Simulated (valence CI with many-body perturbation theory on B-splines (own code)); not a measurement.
**E1 transitions of At LXXX**

Calculated by valence CI with perturbative core correlation (CI+MBPT): four valence electrons over a frozen Dirac-Fock core [He], radial functions for each j: 11 s, 11 p, 9 d, 7 f, 5 g, 2 h, 1 i, with the one-electron correlation potential Σ1, the two-electron term Σ2, the three-electron term Σ3, Breit, model QED; selected CI, second order for the rest (own B-spline code, finite nucleus).

The last digits are not significant, and no measured levels were compared; by estimate large intervals hold to a few tenths of a per cent, small ones and those within an open d or f shell to about a per cent. Among the levels kept, up to 270 cm⁻¹ of a level comes from second order outside the variational space, and about a tenth of that is noise between levels of different J, which matters for small intervals.

Lines 51 to 100 of 228 in falling wavelength, among levels below 18805 eV, chosen from the strongest by gf and those to the six lowest levels. Wavelengths and rates use the calculated energies. Electric multipoles are in the length gauge, E1 and E2 with the static RPA response of the core. Weak lines are less certain than strong ones. Lines between different terms over intervals too small for the method are left out, as are lines whose strength nearly cancels. The highest levels of a list are the least certain.

Levels are named by their leading jj configuration (3d3/2^4 stands for four electrons in 3d with j = 3/2), which in mixed levels can hold well under half, so a name can repeat and another be missing. Letters in brackets count levels of one name in rising energy.

| λ vac (nm) | Upper | Lower | A (s⁻¹) | log gf | Branch % |
| --- | --- | --- | --- | --- | --- |
| 1.321 | (2s 2p1/2 2p3/2 3p3/2) J=1 [c] | (2s 2p1/2 2p3/2 3s) J=1 [c] | 2.62e+12 | -0.69 | 0.6 |
| 1.318 | (2s^2 2p1/2 3p3/2) J=1 | (2s^2 2p1/2 3s) J=0 | 4.20e+12 | -0.48 | 38.6 |
| 1.313 | (2s 2p1/2^2 3p3/2) J=2 | (2s 2p1/2^2 3s) J=1 | 5.82e+12 | -0.12 | 4.1 |
| 1.311 | (2s 2p1/2 2p3/2 3p3/2) J=2 [d] | (2s 2p1/2 2p3/2 3s) J=1 [b] | 3.66e+12 | -0.33 | 0.9 |
| 1.308 | (2s^2 2p3/2 3p3/2) J=2 | (2s^2 2p3/2 3s) J=1 | 3.31e+12 | -0.37 | 14.2 |
| 1.307 | (2s 2p1/2 2p3/2 3p3/2) J=1 [c] | (2s 2p1/2 2p3/2 3s) J=0 | 2.99e+12 | -0.64 | 0.6 |
| 1.307 | (2s^2 2p3/2 3d5/2) J=3 | (2s 2p1/2 2p3/2 3s) J=3 | 1.52e+12 | -0.56 | 0.1 |
| 1.300 | (2s 2p1/2 2p3/2 3p3/2) J=2 [a] | (2s 2p1/2 2p3/2 3s) J=2 [a] | 2.47e+12 | -0.51 | 0.4 |
| 1.297 | (2s 2p1/2 2p3/2 3p3/2) J=1 [d] | (2s 2p1/2 2p3/2 3s) J=1 [b] | 3.98e+12 | -0.52 | 3.3 |
| 1.293 | (2s^2 2p3/2 3p3/2) J=2 | (2s^2 2p3/2 3s) J=2 | 3.28e+12 | -0.39 | 14.1 |
| 1.288 | (2s 2p1/2 2p3/2 3p3/2) J=3 [b] | (2s 2p1/2 2p3/2 3s) J=3 | 2.04e+12 | -0.45 | 0.1 |
| 1.263 | (2s^2 2p3/2 3p3/2) J=0 | (2s^2 2p3/2 3s) J=1 | 7.31e+12 | -0.76 | 25.2 |
| 0.5444 | (2s^2 2p3/2^2) J=2 | (2s 2p1/2^2 2p3/2) J=1 | 1.23e+11 | -2.56 | 27.6 |
| 0.5201 | (2s^2 2p3/2^2) J=2 | (2s 2p1/2^2 2p3/2) J=2 | 1.38e+11 | -2.55 | 30.9 |
| 0.4047 | (2s 2p1/2 2p3/2^2) J=2 [a] | (2s^2 2p1/2 2p3/2) J=1 | 1.20e+13 | -0.83 | 97.4 |
| 0.4009 | (2s 2p1/2 2p3/2^2) J=3 | (2s^2 2p1/2 2p3/2) J=2 | 1.16e+13 | -0.71 | 99.6 |
| 0.3953 | (2s 2p3/2^3) J=2 | (2s^2 2p3/2^2) J=2 | 3.78e+13 | -0.35 | 98.8 |
| 0.3945 | (2p1/2^2 2p3/2^2) J=2 | (2s 2p1/2^2 2p3/2) J=1 | 3.57e+13 | -0.38 | 47.7 |
| 0.3937 | (2p1/2 2p3/2^3) J=1 | (2s 2p1/2 2p3/2^2) J=1 [a] | 5.55e+13 | -0.41 | 47.8 |
| 0.3924 | (2p1/2^2 2p3/2 3s) J=1 | (2s 2p1/2^2 3s) J=0 | 2.59e+13 | -0.75 | 4.3 |
| 0.3924 | (2p1/2 2p3/2^3) J=2 | (2s 2p1/2 2p3/2^2) J=2 [b] | 6.90e+13 | -0.10 | 60.8 |
| 0.3923 | (2s 2p1/2 2p3/2 3p3/2) J=2 [c] | (2s^2 2p1/2 3p3/2) J=1 | 4.59e+13 | -0.28 | 8.2 |
| 0.3918 | (2s 2p1/2 2p3/2 3p3/2) J=3 [c] | (2s^2 2p1/2 3p3/2) J=2 | 4.58e+13 | -0.13 | 9.9 |
| 0.3918 | (2p3/2^4) J=0 | (2s 2p3/2^3) J=1 | 1.53e+14 | -0.45 | 99.5 |
| 0.3910 | (2s 2p1/2 2p3/2 3d3/2) J=2 [c] | (2s^2 2p1/2 3d3/2) J=2 | 4.89e+13 | -0.25 | 11.5 |
| 0.3907 | (2s 2p1/2 2p3/2 3d3/2) J=2 [d] | (2s^2 2p1/2 3d3/2) J=1 | 4.49e+13 | -0.29 | 1.2 |
| 0.3907 | (2s 2p1/2 2p3/2 3d3/2) J=1 [d] | (2s^2 2p1/2 3d3/2) J=1 | 4.32e+13 | -0.53 | 1.2 |
| 0.3906 | (2s 2p1/2 2p3/2 3p1/2) J=1 [b] | (2s^2 2p1/2 3p1/2) J=1 | 5.20e+13 | -0.45 | 5.8 |
| 0.3905 | (2s 2p1/2 2p3/2 3d3/2) J=3 [c] | (2s^2 2p1/2 3d3/2) J=2 | 4.31e+13 | -0.16 | 16.6 |
| 0.3905 | (2s 2p1/2 2p3/2 3s) J=1 [b] | (2s^2 2p1/2 3s) J=1 | 4.06e+13 | -0.55 | 5.8 |
| 0.3903 | (2s 2p1/2 2p3/2 3p1/2) J=2 [c] | (2s^2 2p1/2 3p1/2) J=1 | 4.78e+13 | -0.26 | 8.2 |
| 0.3902 | (2s 2p1/2 2p3/2 3p1/2) J=1 [c] | (2s^2 2p1/2 3p1/2) J=0 | 5.02e+13 | -0.46 | 7.5 |
| 0.3898 | (2s 2p1/2 2p3/2 3d3/2) J=1 [c] | (2s^2 2p1/2 3d3/2) J=2 | 4.67e+13 | -0.50 | 4.9 |
| 0.3893 | (2s 2p1/2 2p3/2 3p3/2) J=2 [d] | (2s^2 2p1/2 3p3/2) J=2 | 4.45e+13 | -0.30 | 10.7 |
| 0.3893 | (2p1/2^2 2p3/2 3p1/2) J=2 | (2s 2p1/2^2 3p1/2) J=1 | 3.68e+13 | -0.38 | 2.4 |
| 0.3892 | (2s 2p1/2 2p3/2 3p3/2) J=1 [c] | (2s^2 2p1/2 3p3/2) J=1 | 3.36e+13 | -0.64 | 7.3 |
| 0.3891 | (2s 2p1/2 2p3/2 3s) J=2 [c] | (2s^2 2p1/2 3s) J=1 | 4.64e+13 | -0.28 | 12.7 |
| 0.3889 | (2s 2p1/2 2p3/2 3s) J=1 [c] | (2s^2 2p1/2 3s) J=0 | 3.79e+13 | -0.59 | 12.0 |
| 0.3883 | (2s 2p1/2 2p3/2^2) J=0 | (2s^2 2p1/2 2p3/2) J=1 | 3.96e+13 | -1.05 | 99.8 |
| 0.3881 | (2s 2p1/2 2p3/2 3p3/2) J=1 [d] | (2s^2 2p1/2 3p3/2) J=2 | 3.20e+13 | -0.66 | 26.2 |
| 0.3879 | (2p1/2^2 2p3/2 3s) J=2 | (2s 2p1/2^2 3s) J=1 | 3.64e+13 | -0.39 | 13.0 |
| 0.3871 | (2s 2p1/2 2p3/2^2) J=1 [a] | (2s^2 2p1/2 2p3/2) J=2 | 7.99e+12 | -1.27 | 10.2 |
| 0.3871 | (2s 2p1/2^2 2p3/2) J=1 | (2s^2 2p1/2^2) J=0 | 5.12e+13 | -0.46 | 99.8 |
| 0.3863 | (2s 2p1/2 2p3/2^2) J=2 [b] | (2s^2 2p1/2 2p3/2) J=2 | 7.13e+13 | -0.10 | 92.6 |
| 0.3856 | (2s 2p1/2 2p3/2^2) J=1 [b] | (2s^2 2p1/2 2p3/2) J=2 | 4.09e+13 | -0.56 | 95.4 |
| 0.3850 | (2s 2p1/2 2p3/2^2) J=1 [a] | (2s^2 2p1/2 2p3/2) J=1 | 7.03e+13 | -0.33 | 89.4 |
| 0.3848 | (2p1/2^2 2p3/2^2) J=0 | (2s 2p1/2^2 2p3/2) J=1 | 7.99e+13 | -0.75 | 99.7 |
| 0.3842 | (2s 2p1/2 2p3/2^2) J=2 [b] | (2s^2 2p1/2 2p3/2) J=1 | 5.63e+12 | -1.21 | 7.3 |
| 0.3835 | (2s 2p1/2 2p3/2^2) J=1 [b] | (2s^2 2p1/2 2p3/2) J=1 | 1.85e+12 | -1.91 | 4.3 |
| 0.3824 | (2s 2p3/2^3) J=1 | (2s^2 2p3/2^2) J=2 | 6.85e+13 | -0.35 | 73.0 |

Time and hardware: the calculation behind this took 3.3 min of wall time on one thread of Arm Neoverse V2. The host was shared, so the time is rough.
